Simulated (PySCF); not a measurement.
How good is the calculation?

Mapped SMILES: `[CH3:1][S:2](=[O:3])(=[O:4])[c:5]1[cH:6][cH:7][s:8][cH:9]1`. Each H is labelled by its parent atom.

Published estimates (parent shift plus substituent increments) and measurements: δ 1H H(C9) 8.16; H(C7) 7.66; H(C6) 7.44 ppm (estimated from measurements, as parent shift plus tabulated substituent increment; solution, not stated per compound (mostly CDCl3 or CCl4); Pretsch, Buehlmann, Badertscher, Structure Determination of Organic Compounds, 4th ed. (2009)).

- NMR shieldings at PBE0/pcSseg-1/GIAO
- GFN2-xTB structure
- run in PySCF
- isolated molecule, non-relativistic, a single conformation, fast rotation and ring inversion assumed for equivalent nuclei

**Question.** Set the calculated values beside the experiment.

**Answer.** 
Reference values: estimated from measurements, as parent shift plus tabulated substituent increment (solution, not stated per compound (mostly CDCl3 or CCl4); Pretsch, Buehlmann, Badertscher, Structure Determination of Organic Compounds, 4th ed. (2009)).
```json
{"atoms": "H(C9)", "quantity": "δ 1H", "reference": "8.16", "computed": "7.77", "computed, scaled": "7.42"}
{"atoms": "H(C7)", "quantity": "δ 1H", "reference": "7.66", "computed": "7.31", "computed, scaled": "6.99"}
{"atoms": "H(C6)", "quantity": "δ 1H", "reference": "7.44", "computed": "7.43", "computed, scaled": "7.10"}
```

Computed shifts are σ(ref) − σ with the named reference compound (TMS for H and C) calculated as an isolated molecule at the same level. The measured values may be among those fitted. Expected solution values come from regression of measured δ (H and C: mostly CDCl3, vs TMS) on computed σ: 1H (scatter 0.17 ppm rms, 0.18 ppm with the 4 outliers that the fit left out). Occasional misses reach two or three times the rms, and more in compound classes unlike the fitted ones.

**Question.** How far are the unscaled 1H shifts from the references?

**Answer.** Mean signed difference -0.25 ppm, mean absolute 0.25 ppm over 3 comparisons; the largest is -0.39 ppm at H(C9) (hydrogen on an aromatic CH next to the ring sulfur).

The PBE0/pcSseg-1 NMR shielding run behind this (15 atoms in its input) needed 37 s (wall time) on one thread (processor not recorded).
